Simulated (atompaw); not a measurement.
Pseudopotential generation for berkelium: PAW (atompaw), PBEsol, scalar-relativistic.

- Element: Bk
- Generator: atompaw 4.2.0.5
- Type: PAW
- Functional: PBEsol
- Relativity: scalar-relativistic
- Frozen core: [Xe] 4f14 5d10
- Valence charge: 19
- Reference configuration: 5f9 6s2 6p6 6d0 7s1.75 7p0.25
- Partial waves: 6s (bound): rc 2.25 bohr; 7s (bound): rc 2.50 bohr; 6p (bound): rc 2.95 bohr; 7p (bound): rc 2.50 bohr; 6d (bound, empty): rc 3.00 bohr; 6d channel at 0.25 Ry: rc 3.00 bohr; 5f (bound): rc 1.70 bohr; 5f channel at 1 Ry: rc 1.70 bohr
- Local potential: ultrasoft scheme with l = 4 at -0.5 Ry, radius 2.85 bohr
- Core correction: smooth core density matched at 2.55 bohr
- Augmentation charge: sinc compensation charge, radius 2.35 bohr; PAW radius 3.00 bohr; waves and projectors: custom polynom vanderbiltortho

All-electron outer shells of the reference configuration (PBEsol, scalar-relativistic, ld1.x):

```
shell  level (eV)  outermost node (bohr)  outermost maximum (bohr)
   5p     -252.72                   0.37                      0.64
   5d     -121.79                   0.39                      0.71
   6s      -55.01                   0.70                      1.21
   6p      -24.25                   0.80                      1.47
   7s       -4.26                   1.59                      3.32
   5f       -4.06                   0.39                      0.89
   6d       -1.25                   0.96                      2.40
   7p       -1.09                   2.08                      5.02
```

Task: Does the generator finish with these settings?

Result: Yes, a potential is produced.

Task: Estimate the cutoffs (Ry, on a coarse ladder) from which the occupation-weighted sum of valence levels, in a spherical-Bessel basis at the reference potential, stays within 10 and 1 mRy of its value at 400 Ry.

Result: 70 Ry and 110 Ry.

Task: Does the potential have ghost states?

Result: No extra level below or beside the all-electron valence levels (s, p, d, f tested).

Task: Is the overlap operator S = 1 + Σ q|β⟩⟨β| positive definite (Bessel basis up to 400 Ry)?

Result: Yes: its lowest eigenvalue is 0.66 (s channel).

Task: Which valence shell sets the plane-wave cutoff?

Result: 5f: its level needs 70 Ry to come within 1 mRy, against 12 Ry for 6s.

Run time: the atompaw run behind this took 30 s on one thread (processor not recorded).
